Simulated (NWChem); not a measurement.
Molecule: C$_{2}$H$_{10}$BN; SMILES of its parts B.CNC

```xyz
14

B      0.1063    -1.5667     0.0000
H     -0.3732    -2.0465    -1.0213
H      1.3335    -1.5667     0.0000
H     -0.3732    -2.0465     1.0213
C      0.1031     0.6958    -1.2171
N     -0.3356     0.0038     0.0000
C      0.1031     0.6958     1.2171
H     -0.2364     1.7438    -1.2287
H      1.2000     0.6626    -1.2575
H     -0.2882     0.1610    -2.0908
H     -1.3570    -0.0180     0.0000
H     -0.2364     1.7438     1.2287
H      1.2000     0.6626     1.2575
H     -0.2882     0.1610     2.0908
```
Atoms are numbered in this order, from 1.

Computed with NWChem. Structure relaxed at the PBE0/def2-SVP level. Total energies compare along this basis series because the functional is fixed.

```csv
level,basis functions,energy (Ha),highest occupied level (eV),orbital gap (eV),dipole (D)
CAM-B3LYP/STO-3G,30,-159.7469,-6.92,16.22,5.77
CAM-B3LYP/def2-SVP,106,-161.6063,-8.96,10.83,5.40
CAM-B3LYP/def2-SVPD,160,-161.6192,-9.14,9.93,5.21
CAM-B3LYP/def2-TZVP,184,-161.7907,-9.14,?,5.24
```

Some entries are withheld; supply them.


- CAM-B3LYP/def2-TZVP, orbital gap (eV): 10.39
